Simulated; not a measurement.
Computed with an electronic-structure code on PBE0-D4/def2-TZVP structures; ΔE is electronic, products minus reactants. CCSD(T)/CBS is the MP2 limit (def2-TZVPP, def2-QZVPP) plus CCSD(T) − MP2 in def2-TZVPP, frozen cores. DFT in def2-TZVPP. B3LYP here is the variant with VWN-RPA as its local correlation; programs differ in this. Each species was taken in one conformer, which may not be the lowest.

Reaction (ligand exchange at the Si–O bond): `C=C[SiH2]O[SiH3]` + `CN[SiH2]F` → `CN([SiH3])[SiH2]F` + `C=C[SiH2]O`

| level | ΔE (kJ/mol) |
| --- | --- |
| B3LYP | 62.7 |
| HF/def2-TZVPP | 74.9 |
| HF/CBS(def2) | 76.5 |
| CCSD/CBS(def2) | 58.5 |

Q: What does CCSD(T)/CBS give? (Estimate.)

A: Computed: +55.0 kJ/mol. The listed levels differ from it by 7.7, 19.9, 21.5, 3.5 kJ/mol.

Largest T1 diagnostic among the species: 0.011.

The D4 term adds −3.7 kJ/mol with B3LYP and −1.7 kJ/mol with PBE0; it sums over pairs of atoms, weighted by their polarisabilities, and B3LYP, whose exchange is more repulsive, gets the larger term. From PBE to PBE0 (25 % exact exchange), in def2-TZVPP and without D4, ΔE moves by +3.3 kJ/mol.

CCSD(T)/CBS has its own doubt, a few kJ/mol and more with outer-core shells, so smaller differences from it don't rank the levels.

Wall-clock times of runs on species here (10 to 13 atoms): PBE0-D4/def2-TZVPP single point (4 runs), 2.7 to 5.5 s each; PBE0-D4/def2-TZVP vibrational analysis (3 runs), 3.2 to 4 min each. They ran on 2 to 4 threads of AMD EPYC 7R13 or Intel Xeon Platinum 8581C (where recorded). Some hosts were shared, so the times are rough. The program was a development build.
